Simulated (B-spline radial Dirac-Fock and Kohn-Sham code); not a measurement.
# Compton profile of Cm⁵⁴⁺

System: Cm⁵⁴⁺, 1s2 2s2 2p6 3s2 3p6 3d10 4s2 4p6 4d6.

Calculated with a radial finite-basis atomic code, using the impulse approximation on Dirac-Fock orbitals of the configuration average with a finite nucleus. pz is in atomic units of momentum; subshell profiles are per electron, for a selection of subshells; open shells are spread over both j values by their weights.

```tsv
pz	J total	J 2s1/2	J 3p3/2	J 4d3/2	J 4d5/2
0	1.541	0.0250	0.0351	0.0470	0.0481
0.67	1.536	0.0249	0.0351	0.0470	0.0481
0.97	1.530	0.0249	0.0351	0.0470	0.0481
1.4	1.518	0.0248	0.0351	0.0470	0.0481
2.1	1.489	0.0247	0.0351	0.0470	0.0480
3	1.434	0.0244	0.0349	0.0469	0.0479
4.4	1.312	0.0237	0.0343	0.0457	0.0465
6.5	1.073	0.0224	0.0320	0.0394	0.0396
9.5	0.7568	0.0198	0.0253	0.0222	0.0214
14	0.4832	0.0151	0.0130	0.00517	0.00483
20	0.2894	0.00924	0.00361	0.00275	0.00291
30	0.1290	0.00312	0.00161	0.00156	0.00148
43	0.05347	0.000816	0.00119	0.000342	0.000288
63	0.01899	0.000588	0.000350	3.43e-05	2.48e-05
92	0.006686	0.000425	5.50e-05	2.36e-06	1.38e-06
130	0.002451	0.000193	7.48e-06	< 1e-6	< 1e-6
```

J(0) = 1.541. The 4p3/2 subshell gives the largest part, 17 %.

Mean momentum ⟨p⟩ by subshell (a.u.): 1s1/2 121, 2s1/2 43.0, 2p1/2 55.6, 2p3/2 43.5, 3s1/2 21.5, 3p1/2 25.5, 3p3/2 21.9, 3d3/2 26.2, 3d5/2 25.2, 4s1/2 12.8, 4p1/2 14.4, 4p3/2 13.1, 4d3/2 14.8, 4d5/2 14.4.
